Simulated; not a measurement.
Species: F4+. Configuration: [He] 2s2 2p1. Calculated with a radial shooting solver on a logarithmic mesh with Libxc functionals: Dirac Kohn-Sham, SOGGA, spin-unpolarised, spherical densities, finite nucleus; open shells are shared between the two j in proportion to 2j + 1; Fermi nuclear charge, rms radius 2.8976 fm.

Normalised radial functions P(r) = r R(r) (large component), r in bohr:

```
   r/bohr * 2p1/2 (the largest magnitude, 1.1, reaches the edge; | marks zero)
  0.01733 *
  0.02169 |*
  0.02735 |*
  0.03421 |*
   0.0428 | *
  0.05398 |  *
  0.06753 |    *
  0.08517 |      *
   0.1066 |          *
   0.1333 |              *
   0.1681 |                    *
   0.2103 |                          *
   0.2631 |                                  *
   0.3318 |                                          *
   0.4151 |                                                 *
   0.5236 |                                                      *
    0.655 |                                                      *
   0.8195 |                                                 *
    1.033 |                                       *
    1.293 |                           *
     1.63 |               *
     2.04 |      *
    2.552 |  *
    3.218 |*
    4.026 *
    5.037 *
    6.353 *
```

2p1/2: eigenvalue -98.950 eV, 0 radial nodes, <r> = 0.773 bohr, 90 % of the charge inside 1.26 bohr.

Run time: the calculation behind this needed 0.07 s of wall time on one thread (processor not recorded).
